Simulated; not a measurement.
Values are calculated unless marked as measured or tabulated.
Problem. Coulomb parameter of the 6d shell of neutral bohrium in the model configuration [Rn] 5f14 6d6 7s1, as a second difference U = [E(n + 0.5) + E(n - 0.5) - 2 E(n)] / (0.5)^2 with all orbitals relaxed. "Bare": the charge of the atom changes with n. "Screened": the 7s shell takes up the change at fixed total charge, which measures U(6d,6d) + U(7s,7s) - 2 U(6d,7s). Code: a radial shooting solver on a logarithmic mesh with Libxc functionals. Model: Dirac Kohn-Sham, PBE, spin-unpolarised, spherical densities, finite nucleus; open shells are shared between the two j in proportion to 2j + 1; Fermi nuclear charge, rms radius 5.97 fm (estimated from 0.836 A^(1/3) + 0.57 fm). Estimate both.

Solution. U(bare) = 7.190 eV, U(screened by 7s) = 0.244 eV. The step up makes a negative ion, whose loosely bound charge lowers the bare value.

Time and hardware: 5 timed runs behind this needed 0.22 to 0.7 s of wall time each (median 0.24 s), on one thread (processor not recorded).
